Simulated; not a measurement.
Ir+, 76 electrons, occupied as [Xe] 4f14 5d7 6s1. Method: scalar-relativistic Kohn-Sham, exchange-only r2SCAN, spin-polarised, spherical densities, finite nucleus; open shells are filled with parallel spins first (spin-orbit coupling, left out, can overturn this in heavy ions); meta-GGA in the generalised Kohn-Sham scheme; Fermi nuclear charge, rms radius 5.4032 fm; computed with a radial shooting solver on a logarithmic mesh with Libxc functionals.

Local quantities along the radius. ELF = 1/(1 + alpha^2) is the electron localisation function; alpha = (tau - tau_W)/tau_unif compares the Pauli kinetic energy density with that of the uniform gas (summed over spins); -r V(r) is the screened charge that the Kohn-Sham potential of spin up presents (atomic units). tau is taken from the large components.

r (bohr),ELF,alpha,-r V(r)
0.001398,0.999,0.02520,76.38
0.001628,0.999,0.02664,76.27
0.001895,0.999,0.02848,76.14
0.002206,0.999,0.03083,75.98
0.002568,0.999,0.03385,75.81
0.00299,0.999,0.03776,75.61
0.003481,0.998,0.04289,75.37
0.004052,0.998,0.04972,75.10
0.004717,0.997,0.05898,74.78
0.005491,0.995,0.07181,74.42
0.006393,0.992,0.09000,74.00
0.007442,0.987,0.1165,73.53
0.008664,0.976,0.1561,72.99
0.01009,0.955,0.2169,72.38
0.01174,0.911,0.3117,71.69
0.01367,0.826,0.4595,70.89
0.01591,0.683,0.6810,69.95
0.01853,0.512,0.9762,68.86
0.02157,0.381,1.275,67.71
0.02511,0.332,1.420,66.49
0.02923,0.369,1.307,65.07
0.03403,0.482,1.037,63.56
0.03961,0.619,0.7838,61.90
0.04612,0.715,0.6307,60.03
0.05369,0.742,0.5894,57.97
0.0625,0.690,0.6701,55.72
0.07276,0.552,0.9013,53.25
0.08471,0.396,1.236,50.62
0.09861,0.347,1.373,47.79
0.1148,0.444,1.119,45.05
0.1336,0.612,0.7966,42.14
0.1556,0.713,0.6345,39.04
0.1811,0.693,0.6651,35.80
0.2109,0.519,0.9635,32.44
0.2455,0.303,1.516,29.11
0.2858,0.301,1.525,25.77
0.3327,0.509,0.9823,22.83
0.3873,0.682,0.6829,19.81
0.4509,0.714,0.6335,16.88
0.5249,0.633,0.7613,14.18
0.6111,0.466,1.071,11.78
0.7114,0.334,1.412,9.772
0.8281,0.359,1.337,8.185
0.9641,0.508,0.9834,6.816
1.122,0.619,0.7850,5.606
1.307,0.617,0.7879,4.593
1.521,0.536,0.9297,3.759
1.771,0.435,1.139,3.106
2.061,0.365,1.320,2.637
2.4,0.329,1.429,2.300
2.794,0.302,1.520,2.030
3.252,0.256,1.704,1.771
3.786,0.182,2.122,1.519
4.408,0.098,3.033,1.349
5.132,0.037,5.129,1.085
5.974,0.009,10.44,1.071
6.955,0.001,26.28,1.049
8.096,0.000,84.62,1.021

On this mesh the ELF has minima near r = 0.025, 0.099, 0.29, 0.71 bohr, which separate the shells, and maxima near 0.054 (0.74), 0.16 (0.71), 0.45 (0.71), 1.1 (0.62).

Time and hardware: the calculation behind this took 0.32 s of wall time on one thread (processor not recorded).
